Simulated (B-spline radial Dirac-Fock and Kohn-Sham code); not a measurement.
# Core and valence levels of Cr⁺

System: the Cr⁺ ion, [Ar] 3d5, inside a Watson sphere of charge -1 and radius 2.7 Å (a model of the Madelung potential; inside it an electron's potential energy is raised by 5.3 eV); nuclear rms radius 3.6452 fm (A = 52).

Input of the calculation (task.json; shells as n, l, electrons):

```json
{"items": [{
  "Z": 24,
  "q": 1,
  "cfg": [[1, 0, 2], [2, 0, 2], [2, 1, 6], [3, 0, 2], [3, 1, 6], [3, 2, 5]],
  "A": 52,
  "rrms": 3.6452,
  "watson": [-1, 2.7],
  "do": ["binding"]
}]}
```

Command: `python xray_run.py task.json out`

Calculated with a B-spline atomic structure program, using Dirac-Fock (average of configuration) total-energy differences with a finite nucleus, the Breit interaction including its frequency dependence, and self-energy and vacuum-polarisation corrections. Electron correlation is not included. Energies are counted from the vacuum level.

All terms are in eV, carry their sign (relaxation lowers the binding energy) and add up to the binding energy; ⟨r⟩ is the mean radius of the orbital in the initial state.

```tsv
subshell	−ε (Koopmans)	relaxation	Breit	QED	binding energy	⟨r⟩ (bohr)
K (1s)	6047.8	-40.61	-5.99	-2.73	5998.4	0.064
L1 (2s)	726.3	-18.49	-0.37	-0.27	707.2	0.291
L2 (2p1/2)	613.4	-19.93	-0.65	0.04	592.9	0.257
L3 (2p3/2)	604.6	-19.75	-0.41	0.02	584.5	0.260
M1 (3s)	94.09	-4.96	-0.04	-0.04	89.04	0.905
M2 (3p1/2)	60.05	-4.45	-0.06	0.00	55.55	0.966
M3 (3p3/2)	58.96	-4.36	-0.03	0.00	54.57	0.975
M4,5 (3d)	10.70	-2.56	0.01	0.00	8.14	1.370
```

For the deepest level, K (1s), the Breit terms make up -0.100 % of the binding energy, QED -0.046 % and orbital relaxation -0.677 %.

Spin-orbit splittings: 2p 8.42 eV, 3p 0.97 eV.
